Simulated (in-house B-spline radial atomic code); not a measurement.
Ionisation energies with and without relativity, with size and susceptibility from the Dirac run. Dirac energy differences include first-order Breit, QED and recoil terms. NIST's values go from ground level to ground level; the uncertainty of those that are theory runs from under 0.1 % in few-electron ions to several per cent in heavy many-electron ones. Computed with a radial B-spline atomic code at the basis-set limit: non-relativistic Hartree-Fock and Dirac-Hartree-Fock, averages of the configuration (point nuclei without relativity, finite nuclei with it).

For ions that NIST doesn't list, the configuration is carried over from the isoelectronic series.

```
ion           configuration     configuration after  ionisation non-relativistic (eV)  ionisation Dirac Breit and QED (eV)  tabulated value (eV)  radius at density 0.001 (bohr)  diamagnetic susceptibility (10⁻⁶ cm³/mol)
 Br       [Ar] 3d10 4s2 4p5       [Ar] 3d10 4s2 4p4                            11.565                               11.531              11.81381                           4.149                                     -31.76
 Sr                [Kr] 5s2                [Kr] 5s1                                 ?                                    ?                     ?                               ?                                          ?
 Ac            [Rn] 6d1 7s2                [Rn] 7s2                                 ?                                    ?                     ?                               ?                                          ?
 Hs       [Rn] 5f14 6d6 7s2       [Rn] 5f14 6d5 7s2                            12.027                                8.050                   7.6                           4.653                                    -66.214
 Mc  [Rn] 5f14 6d10 7s2 7p3  [Rn] 5f14 6d10 7s2 7p2                             6.925                                7.476                     -                           4.924                                     -76.52
```

Question: Fill in the row of Sr.

Answer: ionisation non-relativistic (eV): 4.678; ionisation Dirac Breit and QED (eV): 4.748; tabulated value (eV): 5.694867; radius at density 0.001 (bohr): 5.328; diamagnetic susceptibility (10⁻⁶ cm³/mol): -58.862.

Question: Fill in the row of Ac.

Answer: ionisation non-relativistic (eV): 6.057; ionisation Dirac Breit and QED (eV): 4.277; tabulated value (eV): 5.380235; radius at density 0.001 (bohr): 5.625; diamagnetic susceptibility (10⁻⁶ cm³/mol): -92.229.

Time and hardware: 20 timed runs behind this took 0.06 to 3.4 s of wall time each (median 0.79 s), on one thread (processor not recorded).
